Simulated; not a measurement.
`BS[SiH2]BC` + `[SiH3]CS` → `B[SiH2]CS` + `CB[SiH2]S`  (formal exchange of groups at a B–S bond)

Calculated with an electronic-structure code (gas phase, PBE0-D4/def2-TZVP geometries, no zero-point term in ΔE). CCSD(T)/CBS adds triple-zeta CCSD(T) − MP2 to the extrapolated MP2 energy (def2 sets, frozen cores). Functionals use def2-TZVPP. B3LYP here is the variant with VWN-RPA as its local correlation; programs differ in this. One conformer a species, not always the lowest.

(1) Is it downhill or uphill in electronic energy at CCSD(T)/CBS, and by how much? (Best estimate.)

(2) What do these levels give: PBE0-D4, B3LYP-D4, PBE, r2SCAN, B3LYP, HF/def2-TZVPP, MP2/def2-TZVPP, SCS-MP2/def2-TZVPP, CCSD(T)/def2-TZVPP, HF/def2-QZVPP, MP2/CBS(def2), CCSD/CBS(def2)? (Estimate.)

Largest T1 diagnostic among the species: 0.014.

Answers

(1) The program gave: Uphill: ΔE = +28.7 kcal/mol.

(2) The program gave: PBE0-D4 28.5, B3LYP-D4 29.1, PBE 28.7, r2SCAN 29.3, B3LYP 28.1, HF/def2-TZVPP 25.7, MP2/def2-TZVPP 31.1, SCS-MP2/def2-TZVPP 29.7, CCSD(T)/def2-TZVPP 28.8, HF/def2-QZVPP 25.7, MP2/CBS(def2) 30.9, CCSD/CBS(def2) 27.5 kcal/mol.

The D4 term adds +0.9 kcal/mol with B3LYP and +0.5 kcal/mol with PBE0; it sums over pairs of atoms, weighted by their polarisabilities, and B3LYP, whose exchange is more repulsive, gets the larger term. In def2-TZVPP, CCSD(T) changes the Hartree–Fock value by +3.1 kcal/mol (the triples alone add +1.2 kcal/mol) and MP2 changes it by +5.3 kcal/mol.

Wall-clock times of runs on species here (9 to 13 atoms): PBE0-D4/def2-TZVPP single point (4 runs), 3.3 to 6.5 s each; MP2/def2-QZVPP single point (4 runs), 20 to 50 s each; PBE0-D4/def2-TZVP relaxation (4 runs), 23 s to 2 min each; CCSD(T)/def2-TZVPP single point (4 runs), 47 s to 10 min each. They ran on 2 to 4 threads of various Arm Neoverse processors. The hosts were shared, so the times are rough. The program was a development build.
